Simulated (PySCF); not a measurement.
Geometry (Å), atoms numbered from 1 in this order:
```xyz
19

Os    0.1806    0.3674   -0.3927
C    -0.9894    0.4949    1.5681
C     0.0365    1.4974    1.5879
C     1.2955    0.8413    1.5460
C     1.0583   -0.5732    1.5006
C    -0.3508   -0.7780    1.5214
H    -2.0626    0.6701    1.6101
H    -0.1239    2.5729    1.6404
H     2.2703    1.3256    1.5622
H     1.8172   -1.3531    1.4816
H    -0.8551   -1.7434    1.5071
C     1.5837    0.2540   -1.6311
O     2.4760    0.1815   -2.3542
C    -0.7600    1.5017   -1.5507
O    -1.3557    2.2189   -2.2253
Ge   -0.8796   -1.5269   -1.6256
H    -2.3604   -1.7039   -1.2009
H    -0.1713   -2.8664   -1.2954
H    -0.8719   -1.3877   -3.1651
```

Geometry: PBE0-D3(BJ)/def2-SVP; GIAO shifts from PySCF 2.14.0 with density-fitted response routines, gas phase, scalar relativity only through the core potential, averaged over equivalent atoms.

At PBE0/pcSseg-1 (pcSseg-2 on Ge, def2-TZVP on Os) (296 basis functions, 2 min wall time on 1 thread of an Arm Neoverse V1, shared host):
| atoms | δ (ppm) |
| --- | --- |
| C12/C14 | 218.8 |
| C2/C3/C4/C5/C6 | 88.0 |
| H7/H8/H9/H10/H11 | 4.93 |
| H17/H18/H19 | 3.91 |
| O13/O15 | 382.6 |

Shifts are taken against calculated references (same method and geometry level): 13C (σref 184.41), 1H (σref 31.27) against TMS; H2O for 17O (σref 334.56).

**Question.** Estimate the result of repeating the calculation with PBE/pcSseg-1 (pcSseg-2 on Ge, def2-TZVP on Os).

**Answer.** 
| atoms | δ at PBE/pcSseg-1 (pcSseg-2 on Ge, def2-TZVP on Os) | change |
| --- | --- | --- |
| C12/C14 | 206.5 | -12.3 |
| C2/C3/C4/C5/C6 | 87.8 | -0.2 |
| H7/H8/H9/H10/H11 | 4.92 | -0.01 |
| H17/H18/H19 | 4.06 | +0.15 |
| O13/O15 | 374.1 | -8.5 |

References, each an isolated molecule treated in the same way: TMS for 13C (σref 180.03) and 1H (σref 31.20); 17O (σref 334.63) against H2O.

The largest change is at C12/C14 (carbon bonded to O, Os). Cost: 296 basis functions, 2.2 min wall time on 1 thread of an Arm Neoverse V1, shared host.

Os is described by an effective core potential, so it has no shielding of its own here; spin–orbit effects on the atoms bonded to it, which can be large, are absent, and the values of these neighbours are rough. Relativistic effects, spin–orbit coupling among them, are left out; they matter for Ge and for the light atoms bonded to it. The averaged C atoms aren't alike in the static structure (σ from 85 to 104 ppm); the average presumes fast exchange among these sites. Unscaled 17O shifts of doubly bonded oxygen tend to come out too high, by tens of ppm or more. Experimental scales use liquid or dissolved standards, which lie at an offset from isolated H2O (liquid H2O: subtract about 36 ppm).
